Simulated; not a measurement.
Reactions of C3H5ClSi, SMILES `[SiH3]C1(Cl)C=C1`.

Isolated molecules relaxed with PBE0-D4/def2-TZVP; ΔE leaves out vibrations. CCSD(T)/CBS adds triple-zeta CCSD(T) − MP2 to the extrapolated MP2 energy (def2 sets, frozen cores). This one scheme is used for every species. Functionals use def2-TZVPP. B3LYP here is the variant with VWN-RPA as its local correlation; programs differ in this. For Br, Ga outer-core shells are correlated without core-valence functions, which leaves a few kJ/mol of doubt a bond. Scalar relativity is left out up to krypton. Each species was taken in one conformer, which may not be the lowest.

| reaction | CCSD(T)/CBS(def2) (eV) |
| --- | --- |
| `[SiH3]C1(Cl)C=C1` + `CO[SiH](O)O` → `CO[SiH](O)O[SiH3]` + `ClC1C=C1` | -1.10 |
| `[SiH3]C1(Cl)C=C1` + `OBCl` → `[SiH3]OBCl` + `ClC1C=C1` | -0.91 |
| `[SiH3]C1(Cl)C=C1` + `O[SiH](Br)O[SiH3]` → `[SiH3]O[SiH](Br)O[SiH3]` + `ClC1C=C1` | -1.12 |
| `[SiH3]C1(Cl)C=C1` + `N[SiH](O)F` → `O[SiH](F)N[SiH3]` + `ClC1C=C1` | -0.57 |
| `[SiH3]C1(Cl)C=C1` + `[OH][Ga]([OH])[F]` → `[OH][Ga]([F])[O][SiH3]` + `ClC1C=C1` | ? |
| `[SiH3]C1(Cl)C=C1` + `C=C(F)S` → `C=C(F)S[SiH3]` + `ClC1C=C1` | ? |

(1) Fill in the missing values. (Estimate.)

Largest T1 diagnostic: 0.014, for `[OH][Ga]([OH])[F]`.

Results:

(1) The calculation gave: `[SiH3]C1(Cl)C=C1` + `[OH][Ga]([OH])[F]` → `[OH][Ga]([F])[O][SiH3]` + `ClC1C=C1`: -1.05 eV; `[SiH3]C1(Cl)C=C1` + `C=C(F)S` → `C=C(F)S[SiH3]` + `ClC1C=C1`: -0.65 eV.

Wall times of runs on species here (5 to 14 atoms): PBE0-D4/def2-TZVPP single point (14 runs), 0.95 to 5.5 s each on 2 to 4 threads, plus one NVIDIA H100 GPU for 2 of the runs; PBE0-D4/def2-TZVP vibrational analysis (9 runs), 42 s to 3.2 min each on 2 to 4 threads. They ran on various AMD EPYC, Arm Neoverse and Intel Xeon processors (where recorded). Some hosts and some GPUs were shared, so the times are rough. The program was a development build.
